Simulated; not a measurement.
Computed with an electronic-structure code on PBE0-D4/def2-TZVP structures; ΔE is electronic, products minus reactants. CCSD(T)/CBS is the MP2 limit (def2-TZVPP, def2-QZVPP) plus CCSD(T) − MP2 in def2-TZVPP, frozen cores. Functionals use def2-TZVPP. B3LYP here is the variant with VWN-RPA as its local correlation; programs differ in this. HSE06 is defined as in plane-wave codes. Scalar relativity is left out up to krypton. Each species was taken in one conformer, which may not be the lowest.

`[CH3][Zn][NH2]` → `C[NH][ZnH]`  (isomerisation)

| level | ΔE (kcal/mol) | difference from CCSD(T)/CBS |
| --- | --- | --- |
| revPBE-D4 | 16.2 | -3.0 |
| BLYP-D4 | 16.6 | -2.6 |
| r2SCANh-D4 | 17.9 | -1.3 |
| PBE-QIDH | 18.1 | -1.1 |
| PBE | 17.8 | -1.4 |
| r2SCAN | 18.0 | -1.2 |
| B3LYP | 17.3 | -1.9 |
| HSE06 | 17.6 | -1.6 |
| LC-ωPBE | 17.5 | -1.7 |
| HF/def2-SVP | 11.2 | -8.0 |
| MP2/def2-SVP | 15.1 | -4.1 |
| CCSD/def2-SVP | 13.3 | -5.9 |
| CCSD(T)/def2-SVP | 13.3 | -5.9 |
| HF/def2-TZVPP | 14.5 | -4.7 |
| CCSD/def2-TZVPP | 17.6 | -1.6 |
| CCSD(T)/def2-TZVPP | 17.9 | -1.3 |
| CCSD(T)/CBS | 19.2 | 0 |

Largest T1 diagnostic among the species: 0.015.

In def2-TZVPP, CCSD(T) changes the Hartree–Fock value by +3.5 kcal/mol (the triples alone add +0.4 kcal/mol) and MP2 by +5.4 kcal/mol. From BLYP to BHLYP (50 % exact exchange), in def2-TZVPP and without D4, ΔE moves by −0.9 kcal/mol.

Wall-clock times of runs on species here (8 atoms): revPBE-D4/def2-TZVPP single point (2 runs), 1 to 1.1 s each; LC-wPBE/def2-TZVPP single point (2 runs), 1.2 to 1.4 s each; r2SCANh-D4/def2-TZVPP single point (2 runs), 2.2 to 2.4 s each; PBE0-D4/def2-TZVP vibrational analysis (2 runs), 43 to 59 s each. They ran on 2 to 4 threads of Arm Neoverse V2 or Intel Xeon Platinum 8581C. The hosts were shared with other jobs. The program was a development build.
